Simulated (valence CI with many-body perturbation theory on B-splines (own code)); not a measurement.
## Cn⁷⁺: what the settings do

Computed by valence CI with perturbative core correlation (CI+MBPT): five valence electrons over a frozen Dirac-Fock core [Rn] 5f14, a basis of 6 s, 6 p, 5 d, 5 f, 1 g functions for each j, with the one-electron correlation potential Σ1, the two-electron term Σ2, the three-electron term Σ3, Breit, model QED; selected CI, second order for the rest, scaled by the run's own slope (own B-spline code, finite nucleus).

No measured levels were compared; by estimate terms of the open shell hold to 2 to 4 % of their energy, and close levels can change places; different configurations can be misplaced against each other by 1,000 to 8,000 cm⁻¹. Among the levels kept, up to 480 cm⁻¹ of a level comes from second order outside the variational space, and about a tenth of that is noise between levels of different J, which matters for small intervals. Only levels of the ground parity were solved; by the run's estimate the other parity begins above the list, which can be wrong where configurations are misplaced. The start configuration was taken from a lighter ion of the sequence.

The reference run has the lowest level (6d3/2^4 6d5/2) J=5/2 and an ionisation energy of 99.6449 eV. Its largest variational space holds 9997 state functions.

Levels are named by their leading jj configuration (3d3/2^4 stands for four electrons in 3d with j = 3/2), which in mixed levels can hold well under half, so a name can repeat and another be missing. Letters in brackets count levels of one name in rising energy.

Changed runs:
A. lowest core n in screening and Σ2 5 → 2
B. size limit of the variational space 10000 → 6000
C. Breit term on → off; hole-hole ladder in Σ2 on → off
D. correlating orbitals by l 3 3 3 3 1 → 0 0 0 0 0 (bad on purpose)

Excitation energies of the reference run in cm⁻¹, and shifts in cm⁻¹:

| Level | Reference | A | B | C | D |
| --- | --- | --- | --- | --- | --- |
| (6d3/2^3 6d5/2^2) J=5/2 [a] | 23395 | -31 | -0.6 | +83 | -193 |
| (6d3/2^3 6d5/2^2) J=7/2 [a] | 35061 | -39 | -0.7 | +200 | +844 |
| (6d3/2^3 6d5/2^2) J=3/2 [a] | 35571 | -35 | -1.3 | +623 | +681 |
| (6d3/2^3 6d5/2^2) J=11/2 | 38476 | -40 | -2.7 | -48 | +1034 |
| (6d3/2^3 6d5/2^2) J=9/2 | 41149 | -44 | -0.9 | +162 | +1234 |
| (6d3/2^3 6d5/2^2) J=1/2 | 41376 | -19 | -4.2 | +501 | +625 |
| (6d3/2^3 6d5/2^2) J=5/2 [b] | 41732 | -43 | -0.7 | +541 | +1071 |
| (6d3/2^3 6d5/2^2) J=7/2 [b] | 48174 | -46 | -0.2 | +573 | +1798 |
| (6d3/2^3 6d5/2^2) J=3/2 [b] | 57800 | -45 | -4.0 | +1378 | +1910 |
| (6d3/2^2 6d5/2^3) J=5/2 [a] | 58210 | -63 | +0.5 | +697 | +342 |
| (6d3/2^2 6d5/2^3) J=7/2 [a] | 64736 | -72 | +0.6 | +547 | +697 |
| (6d3/2^4 7s) J=1/2 | 64760 | +86 | -2.3 | -657 | -138 |
| Ionisation energy (eV) | 99.6449 | -0.0154 | -0.0006 | -0.0870 | -0.1193 |

Run times: 5 timed runs behind this took 33 s to 2.3 min of wall time each (median 64 s), on one thread of AMD EPYC 9R45 (Zen 5). The hosts were shared with other jobs.
